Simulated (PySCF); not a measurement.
**Nuclear repulsion and electron count by hand**

System: ClLi (SMILES [Li][Cl]), singlet, geometry from GFN2-xTB (such geometries of metal compounds can be far from the true shape). Level: B3LYP/cc-pVDZ (PySCF). Sums are taken with unrounded values, so a last digit can differ.

Coordinates (Å):

```
atom        x        y         z
----  -------  -------  --------
Li1   0.00000  0.00000  -1.66311
Cl2   0.00000  0.00000   0.29349
```

Work out the nuclear repulsion energy and the numbers of alpha and beta electrons.

In atomic units each pair adds Z_i Z_j / r_ij, with r in bohr (1 bohr = 0.529177 Å).
| pair | r (Å) | r (bohr) | Z_i Z_j | term (Eh) |
|---|---|---|---|---|
| Li1-Cl2 | 1.9566 | 3.6974 | 51 | 13.7933 |
The sum is 13.7933 Eh; PySCF gives 13.7933 Eh. The atomic numbers add up to 20, so at charge +0 there are 20 electrons; multiplicity 1 means 0 unpaired, so 10 alpha and 10 beta.
